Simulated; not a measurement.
OSe (SMILES O=[Se]), triplet, at a GFN2-xTB geometry. Base run: HF/6-31G run with an electronic-structure code.

Here is a job for the program.
Input:
```yaml
crystal:
  periodic: [false, false, false]
  atoms:
    - {symbol: O, position_ang: [-0.00000000, -0.00000000, -1.29850896]}
    - {symbol: Se, position_ang: [0.00000000, 0.00000000, 0.30553152]}
basis:
  gaussian:
    orbitals: 6-31G
hamiltonian:
  xc: hf
magnetization: {spin_polarized: true, initial_magnetization: 2}
```

The base run was repeated with changes; each row names its change, and settings that it needs were set with it.

```
change                                                            ΔE vs base (eV)   <S^2>
----------------------------------------------------------------  ---------------  ------
base                                                                         0.00   2.024
charge = 0; multiplicity = 1                                                 1.66   0.000
charge = 1; multiplicity = 2; reference = restricted open-shell             10.62   0.750
charge = 1; multiplicity = 2                                                 9.49   1.470
reference = restricted open-shell                                            0.25   2.000
charge = -1; multiplicity = 2; reference = restricted open-shell            -0.31   0.750
charge = 0; multiplicity = 5                                                 5.60   6.012
charge = -1; multiplicity = 2                                               -0.42   0.760
charge = 1; multiplicity = 4                                                10.73   3.766
charge = 0; multiplicity = 7                                                17.61  12.007
charge = 2; multiplicity = 3                                                30.10   2.485
charge = 0; multiplicity = 5; reference = restricted open-shell              5.77   6.000
```

All states are at the same geometry, so the differences are vertical. Another spin state of an ion may lie lower. Anions depend strongly on diffuse functions, and one that lies above the neutral species isn't bound at this level. A row whose <S^2> is well above S(S+1) is a mixture of spin states.
